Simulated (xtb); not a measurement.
The aim was the harmonic frequencies of Cl2F4Ga2, singlet, at its minimum, starting from a GFN2-xTB geometry (such geometries of metal compounds can be far from the true shape), atoms displaced at random by about 0.06 Å a coordinate. The run used GFN2-xTB in xtb 6.7.1.

xtb was given this input:
```
$ xtb mol.xyz --gfn 2 --chrg 0 --uhf 0 --hess --json

# file mol.xyz
8

Ga     1.53748334     0.02417112    -0.10466023
Ga    -1.43730097    -0.02215819    -0.01325052
Cl     0.04293652     1.59186342     0.00602401
F      2.46613797    -0.10278821     1.37252800
F      2.42134667    -0.03290968    -1.43785956
Cl    -0.08258109    -1.71931580     0.07610983
F     -2.40503647    -0.03941074     1.53689109
F     -2.36369155    -0.00273480    -1.44166095
```

Output, abridged:

```
   ID    Z sym.   atoms
    1   31 Ga     1, 2
    2   17 Cl     3, 6
    3    9 F      4, 5, 7, 8

           -------------------------------------------------
          |                Calculation Setup                |
           -------------------------------------------------

molecular fragmentation (1/2 indicates fragments):
11111112
# atoms in fragment 1/2:     7     1
 fragment masses (1/2) :      267.35       19.00
CMA distance (Bohr)    :   5.634
constraining FC (au)   :  0.0500

           -------------------------------------------------
          |                 G F N 2 - x T B                 |
           -------------------------------------------------

          ...................................................
          :                      SETUP                      :
          :.................................................:
          :  # basis functions                  56          :
          :  # atomic orbitals                  52          :
          :  # shells                           20          :
          :  # electrons                        48          :
          :  max. iterations                   250          :
          :  Hamiltonian                  GFN2-xTB          :
          :  restarted?                      false          :
          :  GBSA solvation                  false          :
          :  PC potential                    false          :
          :  electronic temp.          300.0000000     K    :
          :  accuracy                    1.0000000          :
          :  -> integral cutoff          0.2500000E+02      :
          :  -> integral neglect         0.1000000E-07      :
          :  -> SCF convergence          0.1000000E-05 Eh   :
          :  -> wf. convergence          0.1000000E-03 e    :
          :  Broyden damping             0.4000000          :
          :  net charge                          0          :
          :  unpaired electrons                  0          :
          ...................................................

 iter      E             dE          RMSdq      gap      omega  full diag
   1    -30.7201609 -0.307202E+02  0.148E+01    7.08       0.0  T
   2    -30.8387121 -0.118551E+00  0.129E+01    5.80       1.0  T
   3    -30.8399895 -0.127741E-02  0.396E+00    5.90       1.0  T
   4    -30.8410816 -0.109208E-02  0.494E-01    5.73       1.0  T
   5    -30.8411161 -0.345496E-04  0.443E-01    5.86       1.0  T
[...]
         :: total energy             -30.812741385956 Eh    ::
[...]
      10    270.72    -0.47454 ( 99.88%)    -0.55616 (  0.12%)    -0.47464
   ------------------------------------------------------------------------

   temp. (K)  partition function   enthalpy   heat capacity  entropy
                                   cal/mol     cal/K/mol   cal/K/mol   J/K/mol
 298.15  VIB  0.682E+05             5525.013     25.609     37.955
         ROT  0.134E+07              888.752      2.981     31.013
         INT  0.911E+11             6413.765     28.590     68.968
         TR   0.469E+28             1481.254      4.968     42.834
         TOT                        7895.0192    33.5581   111.8025   467.7818

       T/K    H(0)-H(T)+PV         H(T)/Eh          T*S/Eh         G(T)/Eh
   ------------------------------------------------------------------------
    298.15    0.125815E-01    0.214793E-01    0.531210E-01   -0.316417E-01
   ------------------------------------------------------------------------

         :::::::::::::::::::::::::::::::::::::::::::::::::::::
         ::                  THERMODYNAMIC                  ::
         :::::::::::::::::::::::::::::::::::::::::::::::::::::
         :: total free energy         -30.844383099522 Eh   ::
         ::.................................................::
         :: total energy              -30.812741386043 Eh   ::
         :: zero point energy           0.008897760144 Eh   ::
         :: G(RRHO) w/o ZPVE           -0.040539473623 Eh   ::
         :: G(RRHO) contrib.           -0.031641713479 Eh   ::
         :::::::::::::::::::::::::::::::::::::::::::::::::::::
imag cut-off (cm-1) :    5.00
 found            2  significant imaginary frequencies
 writing imag mode distorted coords to xtbhess.xyz
 for further optimization.

           -------------------------------------------------
          | TOTAL ENERGY              -30.812741386043 Eh   |
          | TOTAL ENTHALPY            -30.791262111987 Eh   |
          | TOTAL FREE ENERGY         -30.844383099522 Eh   |
          | GRADIENT NORM               0.086379932713 Eh/α |
          | HOMO-LUMO GAP               5.837357421997 eV   |
           -------------------------------------------------
########################################################################
[WARNING] Runtime exception occurred
-1- hessian_numhess: Hessian on incompletely optimized geometry!
########################################################################

normal termination of xtb
```

Question: Diagnose this run.

Answer: --hess was run on a geometry that wasn't optimised. The run ends without an error, but its frequencies and energy are those of the displaced structure: -30.81274 Eh against -30.82379 Eh at the minimum reached with the correct input (6.93 kcal/mol). Signs: two imaginary frequencies in place of none; gap 5.84 eV in place of 6.06 eV; gradient norm 0.086 Eh/bohr in place of 0.000 Eh/bohr. Mend: use --ohess.
```diff
-$ xtb mol.xyz --gfn 2 --chrg 0 --uhf 0 --hess --json
+$ xtb mol.xyz --gfn 2 --chrg 0 --uhf 0 --ohess --json
```
